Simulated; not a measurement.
Ti(C5H4Me)H3 (C6H10Ti). The state is a singlet with charge 0. Geometry PBE-D4/def2-SVP, basis def2-TZVP.

```
run  HOMO (eV)  LUMO (eV)
  A      -7.22      -2.16
  B      -6.31      -3.01
  C      -6.54      -2.84
  D      -9.97       0.42
  E      -7.43      -1.86
  F      -6.95      -2.40
```

LC-ωPBE has ω = 0.4 bohr⁻¹. B3LYP takes the VWN-RPA correlation.

Problem. The runs used B3LYP, LC-ωPBE, PBE, PBE0, r2SCAN, r2SCANh. Estimate which is which.

Solution. A B3LYP (20 % exact exchange); B PBE (0 % exact exchange); C r2SCAN (0 % exact exchange); D LC-ωPBE (range-separated); E PBE0 (25 % exact exchange); F r2SCANh (10 % exact exchange). Exact exchange lowers occupied and raises empty levels; among semilocal functionals meta-GGAs tend to open the gap a little, and such runs are hard to tell apart. The gap grows from 3.30 eV (PBE) to 10.39 eV (LC-ωPBE).

Cost: 6 timed runs behind this (inputs of 17 atoms) took 7.5 to 20 s of wall time each (median 13 s), on 4 threads of Arm Neoverse N1. The hosts were shared, so the times are rough. The program was a development build.
